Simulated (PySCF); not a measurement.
C3HF3S.
Structure used (PBE0-D3(BJ)/def2-SVP), in Å, numbered top down from 1:
```xyz
8
C3HF3S angstrom
F     -0.0225    1.6028    0.9818
C      0.2668    0.4853    0.3094
C      1.5090    0.0531    0.1651
S      2.9573   -0.4693   -0.0312
C     -0.9263   -0.2115   -0.2656
F     -0.5248   -1.2382   -1.0355
F     -1.7114   -0.6953    0.7197
H     -1.5369    0.4862   -0.8686
```

Method used: EOM-IP-CCSD/aug-cc-pVDZ in PySCF, restricted Hartree–Fock reference, 11 core orbitals frozen, non-relativistic, gas phase, PBE0-D3(BJ)/def2-SVP geometry.

Hartree–Fock orbital energies give these Koopmans values (eV): HOMO 9.51, HOMO-1 12.62, HOMO-2 14.15, HOMO-3 15.19, HOMO-4 16.89, HOMO-5 17.53, HOMO-6 17.82, HOMO-7 18.76.

Q: What vertical ionisation energies does EOM-IP-CCSD give?

A: 
```json
{"leading hole (HF orbital)": "HOMO", "Koopmans (eV)": "9.51", "EOM-IP-CCSD (eV)": "9.05", "change (eV)": "-0.46", "one-hole share": "0.96"}
{"leading hole (HF orbital)": "HOMO-1", "Koopmans (eV)": "12.62", "EOM-IP-CCSD (eV)": "12.46", "change (eV)": "-0.16", "one-hole share": "0.95"}
{"leading hole (HF orbital)": "HOMO-2", "Koopmans (eV)": "14.15", "EOM-IP-CCSD (eV)": "12.83", "change (eV)": "-1.32", "one-hole share": "0.90"}
{"leading hole (HF orbital)": "HOMO-3", "Koopmans (eV)": "15.19", "EOM-IP-CCSD (eV)": "13.22", "change (eV)": "-1.97", "one-hole share": "0.95"}
{"leading hole (HF orbital)": "HOMO-4", "Koopmans (eV)": "16.89", "EOM-IP-CCSD (eV)": "14.88", "change (eV)": "-2.01", "one-hole share": "0.95"}
{"leading hole (HF orbital)": "HOMO-6", "Koopmans (eV)": "17.82", "EOM-IP-CCSD (eV)": "15.08", "change (eV)": "-2.74", "one-hole share": "0.94"}
{"leading hole (HF orbital)": "HOMO-5", "Koopmans (eV)": "17.53", "EOM-IP-CCSD (eV)": "15.67", "change (eV)": "-1.86", "one-hole share": "0.88"}
{"leading hole (HF orbital)": "HOMO-7", "Koopmans (eV)": "18.76", "EOM-IP-CCSD (eV)": "15.81", "change (eV)": "-2.95", "one-hole share": "0.92"}
```

Q: Does the order of the lines follow the orbital energies?

A: No: the HOMO-6 hole (15.08 eV) falls below the HOMO-5 hole (15.67 eV). The corrections run from -2.95 to -0.16 eV, with a mean of -1.68 eV over the 8 lines; no line lies above its Koopmans value.

Q: At what kinetic energies would He I light (21.22 eV) eject these electrons?

A: 12.17 eV (HOMO), 8.76 eV (HOMO-1), 8.39 eV (HOMO-2), 8.00 eV (HOMO-3), 6.34 eV (HOMO-4), 6.14 eV (HOMO-6), 5.55 eV (HOMO-5), 5.41 eV (HOMO-7).

Q: What total energy has the lowest final state, and which wavelength reaches it?

A: E(CCSD) + ionisation energy = -811.16724 + 0.33273 = -810.83451 Eh, at the geometry of the initial state. The threshold wavelength is 1239.84 eV nm/9.05 eV = 137.0 nm.

Lines less than 0.15 eV apart could change places at a higher level. One root was sought for each valence orbital with −ε under 21 eV, eight at most, so deeper holes and satellites are missing; no vibrational structure.

One conformer stands for the species.

The PySCF run behind this (8 atoms in its input) needed 15 min on one thread (processor not recorded).
